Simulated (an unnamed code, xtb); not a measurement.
One start relaxed at several levels (xtb for GFN2-xTB, else the unnamed code in def2-TZVP; the unnamed code runs restricted): [H9Si4]+ (intended: bonds 9 H–Si, 3 Si–Si), torsions set: Si1-Si2-Si3-Si4 = 120 deg, Si2-Si3-Si4-H11 = 180 deg.

```xyz
13

Si    -1.2856     2.2424    -1.6585
Si    -1.1055     0.0626    -0.7896
Si     1.0282    -0.7726    -0.1227
Si     1.1411    -1.3726     2.1433
H     -0.2183     2.9033    -2.4201
H     -2.2954     3.3190    -1.6302
H     -2.1204     0.1692     0.2833
H     -1.8067    -0.6440    -1.8821
H      1.2662    -1.8256    -1.1241
H      1.9039     0.3281    -0.5663
H      2.4881    -1.8635     2.4184
H      0.8715    -0.1574     2.9209
H      0.1327    -2.3892     2.4275
```
Charge +1, spin multiplicity 1.

Bonds are judged by distance (1.2 times the sum of covalent radii, 1.32 for bridging hydrogen, 1.5 where pieces are held stiffly; atoms across a flat four-ring of two O, N, S or halogen bridges, and doubly bridged s-block atoms, are not joined).

| level | first stationary point | lowering from it (kcal/mol) | final structure | point group | Si–Si bonds (Å) | Si–H bonds (Å) | lowest mode (cm⁻¹) | rough cost (core-s, shared machine) |
|---|---|---|---|---|---|---|---|---|
| GFN2-xTB | minimum | 0.0 | same bonds | C1 | 2.345 to 2.381 | 1.459 to 1.478 | 21 | - |
| PBE | minimum | 0.0 | formed Si–H (bonds: 10 H–Si, 3 Si–Si) | C1 | 2.326 to 2.371 | 1.484 to 1.692 | 67 | 400 |
| PBE0 | minimum | 0.0 | formed Si–H (bonds: 10 H–Si, 3 Si–Si) | C1 | 2.316 to 2.362 | 1.475 to 1.681 | 68 | 600 |

PBE: Another start of this set ends 1.75 kcal/mol lower at this level (bonds 10 H–Si, 3 Si–Si; C2).
PBE0: Another start of this set ends 2.43 kcal/mol lower at this level (bonds 10 H–Si, 3 Si–Si; C1).
